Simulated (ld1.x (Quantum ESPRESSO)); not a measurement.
**Building the TM semilocal potential for plutonium (Pu) (PBE, scalar-relativistic).**

Input for ld1.x (Quantum ESPRESSO) 7.5:

```
&input
   title='Pu', zed=94., rel=1, dft='PBE', iswitch=3,
   config='[Rn] 5f6 6d0 7s2 7p0',
   nld=4, rlderiv=3.65, eminld=-6.0, emaxld=5.0, deld=0.02
 /
 &inputp
   pseudotype=1, tm=.true., lloc=3,
   nlcc=.true., new_core_ps=.true., rcore=0.90,
   file_pseudopw='Pu.pp', file_wfcaegen='ae.wfc', file_wfcncgen='nc.wfc'
 /
4
6S  1  0   2.00   0.00  1.60  1.60  0.0
6P  2  1   6.00   0.00  1.80  1.80  0.0
6D  3  2   0.00   0.00  3.35  3.35  0.0
5F  4  3   6.00   0.00  1.10  1.10  0.0
 &test
   configts(1)='5f6 6s2 6p6 6d0 7s2 7p0'
 /
```

Command:

```bash
ld1.x < Pu.in > Pu.out
```

The program printed (shortened: banner, matrices, multipoles, cross overlaps and the repeated all-electron block are left out):

```
Program LD1 v.7.5
     --------------------------- All-electron run ----------------------------

     Pu
     scalar relativistic calculation

     atomic number is 94.00
     dft =PBE   lsd =0 sic =0 latt =0  beta=0.20 tr2=1.0E-14
     Exchange-correlation= PBE
                           (   1   4   3   4   0   0   0)
     mesh =1293 r(mesh) = 100.15362 a.u. xmin = -7.00 dx = 0.01250
     1 Ry =  13.60569312 eV, c = 137.03599908

     n l     nl                  e(Ry)          e(Ha)          e(eV)
     1 0     1S 1( 2.00)     -8996.9984     -4498.4992   -122410.3989
     2 0     2S 1( 2.00)     -1695.9964      -847.9982    -23075.2065
     2 1     2P 1( 6.00)     -1396.7793      -698.3897    -19004.1511
     3 0     3S 1( 2.00)      -431.0863      -215.5431     -5865.2277
     3 1     3P 1( 6.00)      -348.5246      -174.2623     -4741.9192
     4 0     4S 1( 2.00)      -111.1448       -55.5724     -1512.2015
     4 1     4P 1( 6.00)       -84.2205       -42.1102     -1145.8777
     3 2     3D 1(10.00)      -279.6137      -139.8068     -3804.3378
     5 0     5S 1( 2.00)       -24.7951       -12.3975      -337.3545
     5 1     5P 1( 6.00)       -16.3902        -8.1951      -222.9998
     4 2     4D 1(10.00)       -58.0510       -29.0255      -789.8245
     6 0     6S 1( 2.00)        -3.6025        -1.8012       -49.0144
     5 2     5D 1(10.00)        -7.7888        -3.8944      -105.9727
     4 3     4F 1(14.00)       -30.6103       -15.3051      -416.4737
     6 1     6P 1( 6.00)        -1.6450        -0.8225       -22.3807
     5 3     5F 1( 6.00)        -0.1449        -0.0725        -1.9720
     6 2     6D 1( 0.00)        -0.0967        -0.0484        -1.3159
     7 0     7S 1( 2.00)        -0.2831        -0.1416        -3.8518
     7 1     7P 1( 0.00)        -0.0707        -0.0354        -0.9623

     final scf error:  8.1E-15 reached in  44 iterations

     Etot =  -59142.105551 Ry,  -29571.052776 Ha, -804669.338780 eV

     Ekin =   70328.568808 Ry,   35164.284404 Ha,  956868.924982 eV
     Encl = -150437.547278 Ry,  -75218.773639 Ha,-2046807.102445 eV
     Eh   =   21948.611800 Ry,   10974.305900 Ha,  298626.076629 eV
     Exc  =    -981.738881 Ry,    -490.869441 Ha,  -13357.237946 eV

     normalization and overlap integrals

     s(1S/1S) =  1.000000  <r> =   0.0132  <r2> =    0.0002  r(max) =   0.0078
     s(2S/2S) =  1.000000  <r> =   0.0554  <r2> =    0.0037  r(max) =   0.0465
     s(2P/2P) =  1.000000  <r> =   0.0520  <r2> =    0.0033  r(max) =   0.0400
     s(3S/3S) =  1.000000  <r> =   0.1430  <r2> =    0.0235  r(max) =   0.1329
     s(3P/3P) =  1.000000  <r> =   0.1479  <r2> =    0.0254  r(max) =   0.1362
     s(4S/4S) =  1.000000  <r> =   0.3091  <r2> =    0.1078  r(max) =   0.2957
     s(4P/4P) =  1.000000  <r> =   0.3340  <r2> =    0.1266  r(max) =   0.3148
     s(3D/3D) =  1.000000  <r> =   0.1347  <r2> =    0.0212  r(max) =   0.1115
     s(5S/5S) =  1.000000  <r> =   0.6390  <r2> =    0.4562  r(max) =   0.6106
     s(5P/5P) =  1.000000  <r> =   0.7210  <r2> =    0.5832  r(max) =   0.6748
     s(4D/4D) =  1.000000  <r> =   0.3462  <r2> =    0.1378  r(max) =   0.3188
     s(6S/6S) =  1.000000  <r> =   1.4161  <r2> =    2.2420  r(max) =   1.2927
     s(5D/5D) =  1.000000  <r> =   0.8433  <r2> =    0.8077  r(max) =   0.7647
     s(4F/4F) =  1.000000  <r> =   0.3404  <r2> =    0.1354  r(max) =   0.2744
     s(6P/6P) =  1.000000  <r> =   1.7778  <r2> =    3.5692  r(max) =   1.5593
     s(5F/5F) =  1.000000  <r> =   1.4415  <r2> =    2.7274  r(max) =   0.9942
     s(6D/6D) =  1.000000  <r> =   3.6985  <r2> =   17.0646  r(max) =   2.4762
     s(7S/7S) =  1.000000  <r> =   4.1282  <r2> =   19.3627  r(max) =   3.4702
     s(7P/7P) =  1.000000  <r> =   6.4199  <r2> =   47.5870  r(max) =   5.1769

     ------------------------ End of All-electron run ------------------------

     --------------------- Generating NC pseudopotential ---------------------

      Generating local pot.: lloc=3, matching radius rcloc =   1.1000

      Computing core charge for nlcc:

       r > 0.91 : true rho core
      Core charge pseudized with two Bessel functions
      Integrated core pseudo-charge :  32.60

      Wfc   6S  rcut= 1.619  Using Troullier-Martins method

      Wfc   6P  rcut= 1.789  Using Troullier-Martins method

      Wfc   6D  rcut= 3.342  Using Troullier-Martins method

     ------------------- End of pseudopotential generation -------------------

     Computing logarithmic derivative in   3.67104

       Warning: n=3, l=1 expected 1 nodes, found 0
       Setting wfc to zero for this iteration
       (This warning will only be printed once per wavefunction)

     Computing logarithmic derivative in   3.67104
     Computing the partial wave expansion
     R is outside the sphere for l=    0 j= 0.00
     R is outside the sphere for l=    1 j= 0.00
     R is outside the sphere for l=    2 j= 0.00
       no projector for channel:   3

     ---------------------- Testing the pseudopotential ----------------------

     Pu
     scalar relativistic calculation

     atomic number is 94.00   valence charge is 16.00
     dft =PBE   lsd =0 sic =0 latt =0  beta=0.20 tr2=1.0E-14
     mesh =1293 r(mesh) = 100.15362 xmin = -7.00 dx = 0.01250

     n l     nl             e AE (Ry)        e PS (Ry)    De AE-PS (Ry)
     4 3     5F   1( 6.00)       -0.14494       -0.14476       -0.00018
     1 0     6S   1( 2.00)       -3.60249       -3.60251        0.00002
     2 1     6P   1( 6.00)       -1.64495       -1.64496        0.00001
     3 2     6D   1( 0.00)       -0.09671       -0.09671       -0.00000
     2 0     7S   1( 2.00)       -0.28310       -0.28936        0.00626  !
     3 1     7P   1( 0.00)       -0.07073       -0.07073        0.00000

     eps = 3.2E-15  iter = 13

     Etot =  -59142.105551 Ry,  -29571.052776 Ha, -804669.338780 eV
     Etotps =  -242.328853 Ry,    -121.164427 Ha,   -3297.052013 eV

     Ekin =      90.549834 Ry,      45.274917 Ha,    1231.993249 eV
     Encl =    -357.899817 Ry,    -178.949909 Ha,   -4869.475085 eV
     Ehrt =     128.023608 Ry,      64.011804 Ha,    1741.849917 eV
     Ecxc =    -121.968395 Ry,     -60.984197 Ha,   -1659.464550 eV
     (Ecc =     -98.917800 Ry,     -49.458900 Ha,   -1345.845236 eV)
     Epseu=      18.965918 Ry,       9.482959 Ha,     258.044456 eV

     ---------------------- End of pseudopotential test ----------------------
```

ld1.x takes every shell without a wave as core, so the model core holds the 7s electrons as well and exchange and correlation see them twice. This cancels in the reference configuration, but the file is broken for other ones, and its errors say nothing about a proper core correction.

Generation and configuration tests took about 2.9 s on one core of a shared server CPU.

Transferability test of the new file with ld1.x, input:

```
&input
   title='Pu', zed=94., rel=1, dft='PBE', iswitch=2,
   config='[Rn] 5f6 6d0 7s2 7p0'
 /
 &test
   file_pseudo='Pu.pp', nconf=8,
   configts(1)='5f6 6s2 6p6 6d0 7s2 7p0',
   configts(2)='5f6 6s2 6p6 6d0 7s1 7p0',
   configts(3)='5f6 6s2 6p6 6d0 7s0 7p0',
   configts(4)='5f5 6s2 6p6 6d0 7s0 7p0',
   configts(5)='5f5 6s2 6p6 6d0 7s2 7p0',
   configts(6)='5f6 6s2 6p6 6d1 7s1 7p0',
   configts(7)='5f6 6s2 6p6 6d0 7s0 7p2',
   configts(8)='5f6 6s2 6p6 6d0 7s1.5 7p0'
 /
```

```bash
ld1.x < Pu.test.in > Pu.test.out
```

Pseudopotential blocks of its output, shortened (energy terms left out; the distinct warnings before each block abridged to one line each):

```
     Warning: n=3, l=1 expected 1 nodes, found 0
     ---------------------- Testing the pseudopotential ----------------------

     n l     nl             e AE (Ry)        e PS (Ry)    De AE-PS (Ry)
     4 3     5F   1( 6.00)       -0.14494       -0.14476       -0.00018
     1 0     6S   1( 2.00)       -3.60249       -3.60252        0.00002
     2 1     6P   1( 6.00)       -1.64495       -1.64496        0.00001
     3 2     6D   1( 0.00)       -0.09671       -0.09671       -0.00000
     2 0     7S   1( 2.00)       -0.28310       -0.28936        0.00626  !
     3 1     7P   1( 0.00)       -0.07073       -0.07073        0.00000

     eps = 8.9E-15  iter = 14

     Etot =  -59142.105551 Ry,  -29571.052776 Ha, -804669.338780 eV
     Etotps =  -242.328858 Ry,    -121.164429 Ha,   -3297.052080 eV

     ---------------------- End of pseudopotential test ----------------------

          ---------------------- Testing the pseudopotential ----------------------

     n l     nl             e AE (Ry)        e PS (Ry)    De AE-PS (Ry)
     4 3     5F   1( 6.00)       -0.59616       -0.60899        0.01283  !
     1 0     6S   1( 2.00)       -4.05861       -4.07129        0.01268  !
     2 1     6P   1( 6.00)       -2.10159       -2.11365        0.01206  !
     3 2     6D   1( 0.00)       -0.50007       -0.51621        0.01614  !
     2 0     7S   1( 1.00)       -0.65609       -0.68445        0.02836  !
     3 1     7P   1( 0.00)       -0.37251       -0.37251        0.00000

     eps = 4.0E-15  iter =  9

     Etot =  -59141.640527 Ry,  -29570.820263 Ha, -804663.011794 eV
     Etotps =  -241.846437 Ry,    -120.923219 Ha,   -3290.488409 eV
     dEtot_ae =       0.465025 Ry
     dEtot_ps =       0.482421 Ry,   Delta E=      -0.017396 Ry

     ---------------------- End of pseudopotential test ----------------------

          ---------------------- Testing the pseudopotential ----------------------

     n l     nl             e AE (Ry)        e PS (Ry)    De AE-PS (Ry)
     4 3     5F   1( 6.00)       -1.11818       -1.14189        0.02371  !
     1 0     6S   1( 2.00)       -4.58732       -4.60992        0.02261  !
     2 1     6P   1( 6.00)       -2.62665       -2.64876        0.02212  !
     3 2     6D   1( 0.00)       -0.96608       -0.99651        0.03042  !
     2 0     7S   1( 0.00)       -1.07276       -1.12355        0.05080  !
     3 1     7P   1( 0.00)       -0.71379       -0.71379        0.00000

     eps = 2.6E-15  iter = 10

     Etot =  -59140.779090 Ry,  -29570.389545 Ha, -804651.291352 eV
     Etotps =  -240.945423 Ry,    -120.472712 Ha,   -3278.229490 eV
     dEtot_ae =       1.326461 Ry
     dEtot_ps =       1.383435 Ry,   Delta E=      -0.056973 Ry

     ---------------------- End of pseudopotential test ----------------------

          ---------------------- Testing the pseudopotential ----------------------

     n l     nl             e AE (Ry)        e PS (Ry)    De AE-PS (Ry)
     4 3     5F   1( 5.00)       -2.08319       -2.11202        0.02883  !
     1 0     6S   1( 2.00)       -5.54010       -5.56212        0.02202  !
     2 1     6P   1( 6.00)       -3.50697       -3.52609        0.01912  !
     3 2     6D   1( 0.00)       -1.67300       -1.70101        0.02801  !
     2 0     7S   1( 0.00)       -1.66001       -1.72276        0.06275  !
     3 1     7P   1( 0.00)       -1.19864       -1.19864        0.00000

     eps = 2.3E-15  iter =  9

     Etot =  -59139.186885 Ry,  -29569.593443 Ha, -804629.628305 eV
     Etotps =  -239.330554 Ry,    -119.665277 Ha,   -3256.258067 eV
     dEtot_ae =       2.918666 Ry
     dEtot_ps =       2.998305 Ry,   Delta E=      -0.079639 Ry

     ---------------------- End of pseudopotential test ----------------------

          ---------------------- Testing the pseudopotential ----------------------

     n l     nl             e AE (Ry)        e PS (Ry)    De AE-PS (Ry)
     4 3     5F   1( 5.00)       -0.93633       -0.94169        0.00536  !
     1 0     6S   1( 2.00)       -4.38632       -4.38730        0.00098
     2 1     6P   1( 6.00)       -2.36860       -2.36762       -0.00098
     3 2     6D   1( 0.00)       -0.64313       -0.64549        0.00236
     2 0     7S   1( 2.00)       -0.75164       -0.76984        0.01820  !
     3 1     7P   1( 0.00)       -0.42695       -0.42695        0.00000

     eps = 7.4E-15  iter = 11

     Etot =  -59141.579165 Ry,  -29570.789583 Ha, -804662.176932 eV
     Etotps =  -241.802898 Ry,    -120.901449 Ha,   -3289.896031 eV
     dEtot_ae =       0.526386 Ry
     dEtot_ps =       0.525960 Ry,   Delta E=       0.000426 Ry

     ---------------------- End of pseudopotential test ----------------------

          ---------------------- Testing the pseudopotential ----------------------

     n l     nl             e AE (Ry)        e PS (Ry)    De AE-PS (Ry)
     4 3     5F   1( 6.00)       -0.11205       -0.11702        0.00497
     1 0     6S   1( 2.00)       -3.56546       -3.56915        0.00369
     2 1     6P   1( 6.00)       -1.61133       -1.61358        0.00225
     3 2     6D   1( 1.00)       -0.08139       -0.08410        0.00271
     2 0     7S   1( 1.00)       -0.27126       -0.28130        0.01003  !
     3 1     7P   1( 0.00)       -0.07030       -0.07030        0.00000

     eps = 6.0E-15  iter = 11

     Etot =  -59141.917358 Ry,  -29570.958679 Ha, -804666.778276 eV
     Etotps =  -242.133732 Ry,    -121.066866 Ha,   -3294.397255 eV
     dEtot_ae =       0.188194 Ry
     dEtot_ps =       0.195126 Ry,   Delta E=      -0.006932 Ry

     ---------------------- End of pseudopotential test ----------------------

          BEWARE! Errors in PS-KS equations
     Warning: n=2, l=1 expected 0 nodes, found 1
     ---------------------- Testing the pseudopotential ----------------------

     n l     nl             e AE (Ry)        e PS (Ry)    De AE-PS (Ry)
     4 3     5F   1( 6.00)       -0.35536       -1.14189        0.78653  !
     1 0     6S   1( 2.00)       -3.82079       -4.60992        0.78914  !
     2 1     6P   1( 6.00)       -1.86180       -2.64876        0.78696  !
     3 2     6D   1( 0.00)       -0.25195       -0.23662       -0.01533  !
     2 0     7S   1( 0.00)       -0.40863       -0.12259       -0.28604  !
     3 1     7P   1( 2.00)       -0.16430       -0.16430        0.00000

     eps = 5.6E-15  iter = 19

     Etot =  -59141.648111 Ry,  -29570.824056 Ha, -804663.114992 eV
     Etotps =  -241.274022 Ry,    -120.637011 Ha,   -3282.700307 eV
     dEtot_ae =       0.457440 Ry
     dEtot_ps =       1.054836 Ry,   Delta E=      -0.597396 Ry

     ---------------------- End of pseudopotential test ----------------------

          ---------------------- Testing the pseudopotential ----------------------

     n l     nl             e AE (Ry)        e PS (Ry)    De AE-PS (Ry)
     4 3     5F   1( 6.00)       -0.36047       -0.36685        0.00638  !
     1 0     6S   1( 2.00)       -3.82020       -3.82669        0.00649  !
     2 1     6P   1( 6.00)       -1.86333       -1.86948        0.00614  !
     3 2     6D   1( 0.00)       -0.28923       -0.29718        0.00795  !
     2 0     7S   1( 1.50)       -0.46342       -0.48018        0.01676  !
     3 1     7P   1( 0.00)       -0.21445       -0.21445        0.00000

     eps = 4.7E-15  iter = 11

     Etot =  -59141.919684 Ry,  -29570.959842 Ha, -804666.809919 eV
     Etotps =  -242.137097 Ry,    -121.068549 Ha,   -3294.443040 eV
     dEtot_ae =       0.185868 Ry
     dEtot_ps =       0.191761 Ry,   Delta E=      -0.005893 Ry

     ---------------------- End of pseudopotential test ----------------------
```
